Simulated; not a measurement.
Input for the program:
Input:
```yaml
crystal:
  periodic: [false, false, false]
  atoms:
    - {symbol: O, position_ang: [-0.63540000, 0.00540000, 0.31800000]}
    - {symbol: O, position_ang: [0.63520000, 0.01270000, -0.31820000]}
    - {symbol: H, position_ang: [-1.23890000, -0.02600000, -0.43600000]}
    - {symbol: H, position_ang: [1.23910000, 0.00790000, 0.43620000]}
basis:
  gaussian:
    orbitals: aug-cc-pVDZ
hamiltonian:
  xc: hf
total_charge: -1
magnetization: {spin_polarized: true, initial_magnetization: 1}
```

Problem. Predict the total energy from HF/aug-cc-pVDZ run with an electronic-structure code.

Solution. -150.7599 Eh

Problem. What is the computed number of basis functions (HF/aug-cc-pVDZ)?

Solution. 64

Problem. What is the computed <S^2> (HF/aug-cc-pVDZ)?

Solution. 0.750

A gas-phase anion may not be bound at this level; its values then depend on the basis.
